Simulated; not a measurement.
Task: Species: Rn III. Configuration: [Xe] 4f14 5d9.75 6s2 6p4.25 (fractional occupations, a model configuration). All-electron calculation, Dirac Kohn-Sham, revPBE, spin-unpolarised, spherical densities, finite nucleus; open shells fill j = l - 1/2 first; Fermi nuclear charge, rms radius 5.6915 fm. Program: a radial shooting solver on a logarithmic mesh with Libxc functionals.

Spin-orbit splittings of the eigenvalues, e(l+1/2) - e(l-1/2), with zeta = 2 splitting/(2l+1) and mean radii in bohr:

| shell | occ. | splitting (eV) | zeta (eV) | <r> j=l-1/2 | <r> j=l+1/2 |
|---|---|---|---|---|---|
| 2p | 6 | 2750 | 1834 | 0.05103 | 0.06045 |
| 3p | 6 | 622.1 | 414.7 | 0.1532 | 0.1703 |
| 3d | 10 | 130.3 | 52.10 | 0.1475 | 0.1526 |
| 4p | 6 | 156.3 | 104.2 | 0.3563 | 0.3915 |
| 4d | 10 | 29.14 | 11.65 | 0.3923 | 0.4033 |
| 4f | 14 | ? | ? | 0.4043 | 0.4101 |
| 5p | 6 | 32.74 | 21.83 | 0.8107 | 0.8940 |
| 5d | 9.75 | 4.473 | 1.789 | 1.051 | 1.085 |
| 6p | 4.25 | 4.445 | 2.963 | 2.066 | 2.306 |

Estimate the 4f splitting.

Result: 7.043 eV (zeta = 2.012 eV).

Time and hardware: the run behind this took 0.23 s of wall time on one thread (processor not recorded).
